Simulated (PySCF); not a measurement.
Ni(Cp)2 (C10H10Ni), SMILES [Ni+2].c1c[cH-]cc1.[cH-]1cccc1 (of its parts, which are bonded in the computed structure), neutral, multiplicity 3. Atoms are numbered in the order given.

```xyz
21

Ni     0.0000     0.0000     0.0000
C      0.7124     0.9805     1.8619
C      1.1527    -0.3745     1.8619
C      0.0000    -1.2120     1.8619
C     -1.1527    -0.3745     1.8619
C     -0.7124     0.9805     1.8619
H      1.3524     1.8614     1.8505
H      2.1882    -0.7110     1.8505
H      0.0000    -2.3008     1.8505
H     -2.1882    -0.7110     1.8505
H     -1.3524     1.8614     1.8505
C      0.7124    -0.9805    -1.8619
C      1.1527     0.3745    -1.8619
C      0.0000     1.2120    -1.8619
C     -1.1527     0.3745    -1.8619
C     -0.7124    -0.9805    -1.8619
H      1.3524    -1.8614    -1.8505
H      2.1882     0.7110    -1.8505
H      0.0000     2.3008    -1.8505
H     -2.1882     0.7110    -1.8505
H     -1.3524    -1.8614    -1.8505
```
Charge 0, spin multiplicity 3.

The structure is a stationary point at B3LYP-D3(BJ)/def2-SVP. The multiplicity is an assumed one; no other spin state was optimised. The isomer is the one that the SMILES or the coordinates give; other isomers of the formula were not compared.

The numbers are results of PBE/def2-SVP (PySCF), not measurements.

Atomic charges (e):

```
atom  Mulliken  meta-Löwdin  Löwdin  Mulliken spin
----  --------  -----------  ------  -------------
Ni1       0.22         0.95     ___           1.15
C2       -0.02        -0.21     ___           0.09
C3       -0.02        -0.21     ___           0.09
C4       -0.02        -0.21     ___           0.09
C5       -0.02        -0.21     ___           0.09
C6       -0.02        -0.21     ___           0.09
H7        0.00         0.11     ___           0.00
H8        0.00         0.11     ___           0.00
H9        0.00         0.11     ___           0.00
H10       0.00         0.11     ___           0.00
H11       0.00         0.11     ___           0.00
C12      -0.02        -0.21     ___           0.09
C13      -0.02        -0.21     ___           0.09
C14      -0.02        -0.21     ___           0.09
C15      -0.02        -0.21     ___           0.09
C16      -0.02        -0.21     ___           0.09
H17       0.00         0.11     ___           0.00
H18       0.00         0.11     ___           0.00
H19       0.00         0.11     ___           0.00
H20       0.00         0.11     ___           0.00
H21       0.00         0.11     ___           0.00
```

### Question
Complete the blanks. (An estimate is asked for; the answer gives what the named calculation found.)

### Answer

- Ni1, Löwdin: 0.29
- C2, Löwdin: -0.06
- C3, Löwdin: -0.06
- C4, Löwdin: -0.06
- C5, Löwdin: -0.06
- C6, Löwdin: -0.06
- H7, Löwdin: 0.03
- H8, Löwdin: 0.03
- H9, Löwdin: 0.03
- H10, Löwdin: 0.03
- H11, Löwdin: 0.03
- C12, Löwdin: -0.06
- C13, Löwdin: -0.06
- C14, Löwdin: -0.06
- C15, Löwdin: -0.06
- C16, Löwdin: -0.06
- H17, Löwdin: 0.03
- H18, Löwdin: 0.03
- H19, Löwdin: 0.03
- H20, Löwdin: 0.03
- H21, Löwdin: 0.03
